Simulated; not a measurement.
Harmonic frequencies (cm⁻¹) at PBE0-D4/def2-TZVP from the program: 78, 181, 212, 360, 425, 443, 568, 617, 673, 718, 722, 996, 1129, 1219, 1326, 1424, 1927, 1950, 1961, 3092, 3832.

Each molecule was computed in one conformer, which needn't be the lowest.

(1) Which molecule is it?
A. `Cl[SiH]1[SiH2][SiH2]1`
B. `O[CH](F)[SnH3]`
C. `[CH3][SnH]([OH])[F]`
D. `FC[O][SnH3]`

## Answers

(1) B.

Wall times of runs on species here: PBE0-D4/def2-TZVP vibrational analysis (4 runs), 81 s to 2.7 min each. They ran on 2 to 4 threads of Arm Neoverse V2 (where recorded). Some shared hosts; development build.
